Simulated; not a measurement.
Results of a calculation; reference values are marked as such.
Species: neutral nobelium. Configuration: [Rn] 5f12.5 6d1.5 7s2 (fractional occupations, a model configuration). Code: a radial shooting solver on a logarithmic mesh with Libxc functionals. Model: Dirac Kohn-Sham, LDA (Slater exchange, Perdew-Wang correlation), spin-unpolarised, spherical densities, finite nucleus; open shells are shared between the two j in proportion to 2j + 1; Fermi nuclear charge, rms radius 5.9 fm (estimated from 0.836 A^(1/3) + 0.57 fm).

Normalised radial functions P(r) = r R(r) (large component), r in bohr:

```
   r/bohr * 6d3/2 (the largest magnitude, 0.636, reaches the edge; | marks zero)
 0.002419                             *
 0.002839                             *
 0.003332                             *
  0.00391                             *
 0.004588                             *
 0.005385                             *
 0.006319                             *
 0.007415                             *
 0.008702                             *
  0.01021                             *
  0.01198                             *
  0.01406                             *
   0.0165                             |*
  0.01937                             |*
  0.02255                             |*
  0.02646                             | *
  0.03105                             | *
  0.03644                             |  *
  0.04276                             |   *
  0.05018                             |    *
  0.05888                             |    *
   0.0691                             |    *
  0.08109                             |    *
  0.09516                             |   *
   0.1117                             |  *
    0.131                             *
   0.1538                          *  |
   0.1805                       *     |
   0.2118                      *      |
   0.2485                      *      |
   0.2893                        *    |
   0.3395                             *
   0.3984                             |    *
   0.4676                             |        *
   0.5487                             |          *
   0.6439                             |         *
   0.7556                             |    *
   0.8867                           * |
    1.041                   *         |
    1.221            *                |
    1.433      *                      |
    1.682   *                         |
    1.973  *                          |
    2.316   *                         |
    2.718     *                       |
    3.189        *                    |
    3.713            *                |
    4.357                *            |
    5.113                   *         |
        6                      *      |
    7.041                         *   |
    8.263                           * |
    9.697                            *|
    11.38                            *|
```

6d3/2: eigenvalue -2.576 eV, 3 radial nodes at r = 0.131, 0.344, 0.851 bohr, <r> = 2.79 bohr, 90 % of the charge inside 4.55 bohr.

The calculation behind this needed 0.18 s of wall time on one thread (processor not recorded).
